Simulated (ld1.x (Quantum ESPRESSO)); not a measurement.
Results of a calculation; reference values are marked as such.
**Pseudopotentials across the periodic table**

Generated with ld1.x 7.5 (TM, RRKJ, ultrasoft, PAW), atompaw 4.2 or ONCVPSP 4.0.1. The cutoff is in Ry: for ld1.x and atompaw files where the sum of valence levels is converged to 10 mRy in a Bessel basis, for ONCV files where the hardest occupied wave has 1 mHa per electron of residual kinetic energy. The error is the largest all-electron minus pseudo excitation energy over each file’s own test configurations (ionisations up to +4, promotions, holes and added fractions of an electron), all of which were solved. The labels leave out finer settings (local radius, basis sizes, second energies), which also bear on the numbers. Spin-polarised tests are not counted. The rows are a selection from randomly drawn settings: files with unsolved tests, undetermined cutoffs or missed reference levels are left out.

A true bound ghost makes a file unfit for plane-wave use even where its test errors are small: the radial tests pick states by their node count and pass the ghost by.

| element | potential | cutoff (Ry) | largest error (meV) | bound ghosts |
| --- | --- | --- | --- | --- |
| Li | TM, PBE, scalar-relativistic, rc 2.70/4.20/4.15 (spd), local p, core correction yes, reference 2s1 2p0 | 6 | +4.3 | none |
| F | TM, PBE, scalar-relativistic, rc 0.70/0.85/0.75 (spd), local p, core correction yes, reference 2s2 2p5 | 180 | +285 | none |
| Al | TM, PBE, scalar-relativistic, rc 1.60/2.35/2.40 (spd), local smoothed, core correction yes, reference 3s2 3p1 | 18 | +13 | none |
| Ni | PAW, PBE, scalar-relativistic, rc 1.15/1.70/1.75 (spd), local smoothed, core correction yes, reference 3s2 3p6 3d8 4s1 4p1 | 50 | -72 | none |
| Pd | TM, LDA (PZ), scalar-relativistic, rc 0.95/1.40/1.95 (spd), local smoothed, core correction yes, reference 4s2 4p6 4d9 5s0 5p0 | 140 | +597 | none |
| Np | TM, Wu–Cohen, scalar-relativistic, rc 2.75/2.55/3.55/1.20 (spdf), local s, core correction no, reference 5f4 6p6 6d1 7s1 7p0 | 140 | -221 | none |

(1) Fill in the row for Ge: RRKJ, PW91, scalar-relativistic, rc 1.30/1.76 (sp), local s, core correction yes, reference 4s2 4p2.

(2) Fill in the row for Fe: RRKJ, PBE, scalar-relativistic, rc 2.65/1.40/1.45 (spd), local s, core correction no, reference 3p6 3d6 4s2 4p0.

(3) Fill in the row for N: TM, BLYP, non-relativistic, rc 1.05/1.20/1.05 (spd), local d, core correction no, reference 2s2 2p3.

## Answers

(1) cutoff 45 Ry, largest error -253 meV, bound ghosts: p.

(2) cutoff 90 Ry, largest error -1143 meV, bound ghosts: none.

(3) cutoff 80 Ry, largest error +851 meV, bound ghosts: none.

Run times: 9 timed runs behind this needed 0.41 to 2.8 s of wall time each (median 1.5 s), on one thread (processor not recorded).
